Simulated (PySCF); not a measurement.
²⁹Si chemical shifts

- coordinates at the GFN2-xTB level
- PBE0/pcSseg-1 with gauge-including orbitals
- code: PySCF 2.14.0 with density-fitted response routines
- a single conformation, relativity neglected, in vacuum, equivalent nuclei averaged

Shieldings were converted by a linear fit to measured shifts: ²⁹Si: δ = 279.94 − 0.822σ (rms 8.9 ppm, 72 shifts, 25.8 ppm with the 6 outliers that the fit left out vs TMS, solution or neat liquid). Occasional misses reach two or three times the rms, and more in compound classes unlike the fitted ones.

(1) Give the ²⁹Si shifts of `C[Si@@H]1C[C@@H]1C#N`, `C/C=C/[SiH2]C#N`, `CO[C@@H](C#N)[Si@H](N)O[SiH3]`, `C=C[Si@@H](Cl)[SiH2]N[SiH3]`.

(2) Order these by ²⁹Si shift, lowest first.
A. N#CC[SiH]1CC1
B. C#CC/C=N/[SiH3]
C. C/N=C\C#C[SiH3]
D. N[SiH](N)CCF
E. CC(=O)N(C)[SiH2]C#N

Answers

(1) 
```json
{"compound": "C[Si@@H]1C[C@@H]1C#N", "environment": "silicon bonded to 3 C, H, in a 3-membered ring", "δ (ppm)": "-95.8"}
{"compound": "C/C=C/[SiH2]C#N", "environment": "silicon bonded to 2 C, 2 H", "δ (ppm)": "-68.1"}
{"compound": "[CH3:1][O:2][C@@H:3]([C:4]#[N:5])[Si@H:6]([NH2:7])[O:8][SiH3:9]", "environment": "Si6: silicon bonded to C, N, O, H", "δ (ppm)": "-39.0"}
{"compound": "[CH3:1][O:2][C@@H:3]([C:4]#[N:5])[Si@H:6]([NH2:7])[O:8][SiH3:9]", "environment": "Si9: silicon bonded to O, 3 H", "δ (ppm)": "-40.0"}
{"compound": "[CH2:1]=[CH:2][Si@@H:3]([Cl:4])[SiH2:5][NH:6][SiH3:7]", "environment": "Si3: silicon bonded to C, Cl, Si, H", "δ (ppm)": "-21.9"}
{"compound": "[CH2:1]=[CH:2][Si@@H:3]([Cl:4])[SiH2:5][NH:6][SiH3:7]", "environment": "Si5: silicon bonded to N, Si, 2 H", "δ (ppm)": "-48.0"}
{"compound": "[CH2:1]=[CH:2][Si@@H:3]([Cl:4])[SiH2:5][NH:6][SiH3:7]", "environment": "Si7: silicon bonded to N, 3 H", "δ (ppm)": "-49.5"}
```

(2) A (-102.6 ppm, silicon bonded to 3 C, H, in a 3-membered ring), C (-87.9 ppm, silicon bonded to C, 3 H), E (-70.8 ppm, silicon bonded to C, N, 2 H), B (-56.6 ppm, silicon bonded to N, 3 H), D (-22.4 ppm, silicon bonded to C, 2 N, H).

Cost: 9 timed runs behind this (PBE0/pcSseg-1 NMR shielding; inputs of 13 to 19 atoms) took 26 s to 1.9 min of wall time each (median 34 s), on one thread of Arm Neoverse N1. The hosts were shared with other jobs.
